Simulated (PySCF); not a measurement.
## ZnHOF

The system: ZnHOF, a small molecule; neutral, singlet. The structure, one conformer, was relaxed in the gas phase by PBE0-D3(BJ)/def2-SVP. No frequency run checks that it is a minimum.

SMILES: [OH][Zn][F]

Coordinates in Å:
```
O1     -0.486    0.492    1.003
Zn2     0.097   -0.031   -0.574
F3      0.605   -0.444   -2.182
H4     -0.188   -0.047    1.742
```

Shieldings: GIAO PBE0/pcSseg-2. Shifts are against computed references at the same level: H TMS (σ 31.24 ppm). Core levels by delta-SCF with SCAN, pcX-2 on the ionised atom and pcseg-1 elsewhere, spin-free X2C; from the vacuum level, for chosen atoms.

Problem. Give the NMR and core-level values of the distinct atoms.

Solution. 
```tsv
atoms	bonded to	σ (ppm)	δ (ppm)	core level (eV)
O1	1 Zn + 1 H	354.6	-	1s 538.26
Zn2	1 F + 1 O	1671.7	-	-
F3	1 Zn	440.1	-	1s 690.95
H4	1 O	31.07	0.18	-
```

Values are those of this one static structure; atoms that internal rotation interchanges would show their mean in an NMR spectrum.

Problem. By CAM-B3LYP/def2-SVPD (TDDFT singlets, Tamm-Dancoff triplets, ionisation by delta-SCF), where does absorption start, and what does vertical ionisation take?

Solution. The lowest singlet lies at 5.72 eV (f 0.024), the strongest of the first 6 at 6.79 eV (f 0.062), the lowest triplet at 5.28 eV; vertical ionisation takes 11.78 eV.

The 3 runs behind this took 29 s in all, one thread each of Arm Neoverse V1 on a shared host, launched as `OMP_NUM_THREADS=1 python cluster_run.py task.json out`.
